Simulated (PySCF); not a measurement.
Polarisability and C₆ of Rn (radon, neutral)

[Rn], closed-shell 1S. Calculation: PySCF 2.14, in aug-cc-pVTZ-DK3 (9s8p6d3f, 84 functions); scalar relativity by spin-free X2C-1e. Coupled (time-dependent) response in atomic units; α is the mean over directions.

```
method  mean α (bohr³)  C₆ (like pair)  S(−4)
PBEsol           35.14           430.4  211.1
```

S(−4) is the Cauchy moment in α(ω) = α(0) + S(−4) ω² + …

Reference α: 35 ± 2 bohr³ (recommended; Schwerdtfeger and Nagle, table of static dipole polarizabilities (2023 update)). Published C₆: 408.0 (Gould and Bucko (2016)).

α(iu) at PBEsol:

```tsv
u (hartree)	α(iu) (bohr³)
0	35.14
0.0500	34.62
0.100	33.19
0.200	28.69
0.300	23.78
0.500	16.02
0.750	10.33
1.00	7.179
1.50	4.107
2.00	2.711
3.00	1.471
5.00	0.6387
```

A single London oscillator, α(iu) = α/(1 + u²/ω²), gives C₆ = (3/4) ω α². Matching the computed C₆ needs ω = 4 × 430.4 / (3 × 35.14²) = 0.465 hartree.

Spin-orbit coupling, which splits the p, d and f shells strongly at this Z, is absent.
